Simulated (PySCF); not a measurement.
**Basis-set dependence of population analyses: `CN[SiH2]F`**

Species: CH6FNSi.
Bonds: C1–N2, N2–Si3, Si3–F4. Hydrogens: H5, H6, H7 on C1; H8 on N2; H9, H10 on Si3.

PBE0 throughout (PySCF), one geometry, spherical d and f functions. Isolated species at its PBE0-D3(BJ)/def2-SVP geometry (one conformer only). Atoms taken as equivalent share a column and are averaged.

Mulliken charges (e):

```json
{"basis": "STO-3G", "functions": "30", "C1": "-0.149", "N2": "-0.524", "Si3": "+0.820", "F4": "-0.254", "H5/H6/H7": "+0.072", "H8": "+0.173", "H9/H10": "-0.141"}
{"basis": "6-31G", "functions": "52", "C1": "-0.294", "N2": "-0.933", "Si3": "+1.140", "F4": "-0.482", "H5/H6/H7": "+0.173", "H8": "+0.356", "H9/H10": "-0.152"}
{"basis": "pcSseg-0", "functions": "52", "C1": "-0.385", "N2": "-1.089", "Si3": "+1.255", "F4": "-0.517", "H5/H6/H7": "+0.224", "H8": "+0.342", "H9/H10": "-0.140"}
{"basis": "6-31G*", "functions": "72", "C1": "-0.365", "N2": "-0.739", "Si3": "+0.866", "F4": "-0.425", "H5/H6/H7": "+0.179", "H8": "+0.358", "H9/H10": "-0.115"}
{"basis": "def2-SVP", "functions": "90", "C1": "+0.057", "N2": "-0.483", "Si3": "+0.759", "F4": "-0.366", "H5/H6/H7": "+0.043", "H8": "+0.149", "H9/H10": "-0.123"}
{"basis": "cc-pVDZ", "functions": "90", "C1": "+0.017", "N2": "-0.344", "Si3": "+0.608", "F4": "-0.335", "H5/H6/H7": "+0.047", "H8": "+0.112", "H9/H10": "-0.099"}
{"basis": "pcSseg-1", "functions": "105", "C1": "-0.090", "N2": "-0.707", "Si3": "+0.989", "F4": "-0.445", "H5/H6/H7": "+0.113", "H8": "+0.205", "H9/H10": "-0.145"}
{"basis": "aug-cc-pVDZ", "functions": "150", "C1": "+0.749", "N2": "-0.335", "Si3": "+0.385", "F4": "-0.641", "H5/H6/H7": "-0.176", "H8": "-0.129", "H9/H10": "+0.250"}
{"basis": "6-311+G(2d,p)", "functions": "152", "C1": "-0.333", "N2": "-0.703", "Si3": "+1.056", "F4": "-0.501", "H5/H6/H7": "+0.138", "H8": "+0.230", "H9/H10": "-0.082"}
{"basis": "def2-TZVP", "functions": "166", "C1": "-0.276", "N2": "-0.424", "Si3": "+0.543", "F4": "-0.336", "H5/H6/H7": "+0.126", "H8": "+0.225", "H9/H10": "-0.054"}
{"basis": "cc-pVTZ", "functions": "208", "C1": "-0.181", "N2": "-0.258", "Si3": "+0.479", "F4": "-0.302", "H5/H6/H7": "+0.090", "H8": "+0.140", "H9/H10": "-0.074"}
{"basis": "IGLO-III", "functions": "209", "C1": "-0.355", "N2": "-0.424", "Si3": "+1.128", "F4": "-0.499", "H5/H6/H7": "+0.116", "H8": "+0.194", "H9/H10": "-0.196"}
```

IAO charges (e):

```json
{"basis": "STO-3G", "functions": "30", "C1": "-0.310", "N2": "-0.576", "Si3": "+0.986", "F4": "-0.373", "H5/H6/H7": "+0.123", "H8": "+0.196", "H9/H10": "-0.145"}
{"basis": "6-31G", "functions": "52", "C1": "-0.314", "N2": "-0.671", "Si3": "+1.053", "F4": "-0.506", "H5/H6/H7": "+0.143", "H8": "+0.274", "H9/H10": "-0.132"}
{"basis": "pcSseg-0", "functions": "52", "C1": "-0.298", "N2": "-0.671", "Si3": "+1.067", "F4": "-0.494", "H5/H6/H7": "+0.137", "H8": "+0.262", "H9/H10": "-0.139"}
{"basis": "6-31G*", "functions": "72", "C1": "-0.288", "N2": "-0.697", "Si3": "+1.189", "F4": "-0.526", "H5/H6/H7": "+0.134", "H8": "+0.267", "H9/H10": "-0.174"}
{"basis": "def2-SVP", "functions": "90", "C1": "-0.278", "N2": "-0.685", "Si3": "+1.189", "F4": "-0.525", "H5/H6/H7": "+0.130", "H8": "+0.263", "H9/H10": "-0.177"}
{"basis": "cc-pVDZ", "functions": "90", "C1": "-0.286", "N2": "-0.689", "Si3": "+1.174", "F4": "-0.526", "H5/H6/H7": "+0.134", "H8": "+0.267", "H9/H10": "-0.170"}
{"basis": "pcSseg-1", "functions": "105", "C1": "-0.286", "N2": "-0.702", "Si3": "+1.202", "F4": "-0.535", "H5/H6/H7": "+0.135", "H8": "+0.267", "H9/H10": "-0.176"}
{"basis": "aug-cc-pVDZ", "functions": "150", "C1": "-0.297", "N2": "-0.707", "Si3": "+1.185", "F4": "-0.540", "H5/H6/H7": "+0.139", "H8": "+0.276", "H9/H10": "-0.167"}
{"basis": "6-311+G(2d,p)", "functions": "152", "C1": "-0.299", "N2": "-0.719", "Si3": "+1.217", "F4": "-0.544", "H5/H6/H7": "+0.140", "H8": "+0.277", "H9/H10": "-0.176"}
{"basis": "def2-TZVP", "functions": "166", "C1": "-0.297", "N2": "-0.718", "Si3": "+1.231", "F4": "-0.546", "H5/H6/H7": "+0.139", "H8": "+0.275", "H9/H10": "-0.180"}
{"basis": "cc-pVTZ", "functions": "208", "C1": "-0.298", "N2": "-0.713", "Si3": "+1.216", "F4": "-0.542", "H5/H6/H7": "+0.139", "H8": "+0.275", "H9/H10": "-0.177"}
{"basis": "IGLO-III", "functions": "209", "C1": "-0.300", "N2": "-0.721", "Si3": "+1.226", "F4": "-0.546", "H5/H6/H7": "+0.140", "H8": "+0.277", "H9/H10": "-0.178"}
```

Some averages cover members that differ in this geometry, most widely: H5/H6/H7, Mulliken in aug-cc-pVDZ -0.241 to -0.139; H5/H6/H7, Mulliken in IGLO-III +0.097 to +0.126 e.

Which scheme is steadiest as the basis changes?

Largest range over the bases for any column: IAO 0.24 e, Mulliken 1.13 e. IAO charges move least and Mulliken charges most, counted in e. Without the minimal STO-3G basis the ranges are IAO 0.18, Mulliken 1.13 e.

How much do the charges still move between the two largest bases, cc-pVTZ and IGLO-III?

At most, over all atoms: Mulliken 0.649 e, IAO 0.010 e.

What do the same runs give for the total energy, the frontier levels and the dipole moment?

| basis | energy (Eh) | HOMO (eV) | LUMO (eV) | μ (D) |
| --- | --- | --- | --- | --- |
| STO-3G | -479.5035 | -3.36 | 7.70 | 0.67 |
| 6-31G | -485.4102 | -6.62 | 0.57 | 2.49 |
| pcSseg-0 | -484.7271 | -6.71 | 0.69 | 2.35 |
| 6-31G* | -485.5096 | -6.66 | 0.74 | 2.03 |
| def2-SVP | -485.2960 | -6.79 | 0.69 | 2.11 |
| cc-pVDZ | -485.5330 | -6.71 | 0.66 | 2.12 |
| pcSseg-1 | -485.5094 | -6.91 | 0.45 | 2.23 |
| aug-cc-pVDZ | -485.5567 | -6.91 | -0.26 | 2.12 |
| 6-311+G(2d,p) | -485.6161 | -6.97 | -0.14 | 2.17 |
| def2-TZVP | -485.6393 | -6.94 | 0.18 | 2.10 |
| cc-pVTZ | -485.6293 | -6.89 | 0.31 | 2.06 |
| IGLO-III | -485.6433 | -6.94 | 0.15 | 2.11 |

The dipole is fixed by the density alone, so its range of 1.82 D shows that the density itself changes with the basis, not only its division among atoms.

Timing: 12 timed runs behind this (inputs of 10 atoms) took 1.9 to 18 s of wall time each (median 5.7 s), on one thread (processor not recorded). Among them: PBE0/STO-3G NMR shielding, 1.9 s; PBE0/6-31G NMR shielding, 3.7 s; PBE0/def2-SVP NMR shielding, 5.1 s; PBE0/6-311+G(2d,p) NMR shielding, 9.9 s; PBE0/def2-TZVP NMR shielding, 11 s; PBE0/cc-pVTZ NMR shielding, 18 s. This isn't a like-for-like benchmark.
